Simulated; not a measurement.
Input:

Input:
```yaml
crystal:
  periodic: [false, false, false]
  atoms:
    - {symbol: Al, position_ang: [-0.00000000, -0.00000000, -0.58860116]}
    - {symbol: O, position_ang: [-0.00000000, -0.00000000, -2.18527441]}
    - {symbol: Cl, position_ang: [0.00000000, 0.00000000, 1.47847120]}
basis:
  gaussian:
    orbitals: def2-TZVPD
hamiltonian:
  xc: {name: B3LYP}
total_charge: -1
magnetization: {spin_polarized: true, initial_magnetization: 1}
```

### Question
What final total energy does it print?

### Answer
-778.03785 Eh (B3LYP/def2-TZVPD). The basis has 129 functions.

This state (charge -1, doublet) is run at the relaxed geometry of the species with charge 0 and multiplicity 1.
